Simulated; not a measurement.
Compare A (`N/C([SiH3])=C\O`) with its isomer B (`CN1[SiH2]C1O`).

Calculated with an electronic-structure code (gas phase, PBE0-D4/def2-TZVP geometries, no zero-point term in ΔE). CCSD(T)/CBS is the MP2 limit (def2-TZVPP, def2-QZVPP) plus CCSD(T) − MP2 in def2-TZVPP, frozen cores. Functionals use def2-TZVPP. One conformer a species, not always the lowest.

Q: Which isomer does CCSD(T)/CBS put lower? Give the gap. (Estimate.)

A: The calculation gave: A, by 16.1 kcal/mol.

Q: Give E(B) − E(A) in kcal/mol with HF/def2-TZVPP, CCSD/def2-TZVPP, PBE0-D4, r2SCAN-D4, B2PLYP, ωB97M-V, MP2/def2-TZVPP. (Best estimate.)

A: Computed: HF/def2-TZVPP 19.8, CCSD/def2-TZVPP 16.2, PBE0-D4 14.5, r2SCAN-D4 15.2, B2PLYP 16.3, ωB97M-V 15.5, MP2/def2-TZVPP 14.8. None reverses the order clearly.

Largest T1 diagnostic: 0.013.

In def2-TZVPP, CCSD(T) changes the Hartree–Fock value by −3.5 kcal/mol (the triples alone add +0.1 kcal/mol) and MP2 changes it by −5.1 kcal/mol.

Wall times of runs on species here (12 atoms): PBE0-D4/def2-TZVPP single point (2 runs), 2.5 to 3.1 s each; CCSD(T)/def2-TZVPP single point (2 runs), 2.5 to 3.2 min each. They ran on 4 threads of Arm Neoverse V1 or Arm Neoverse V2. The hosts were shared, so the times are rough. The program was a development build.
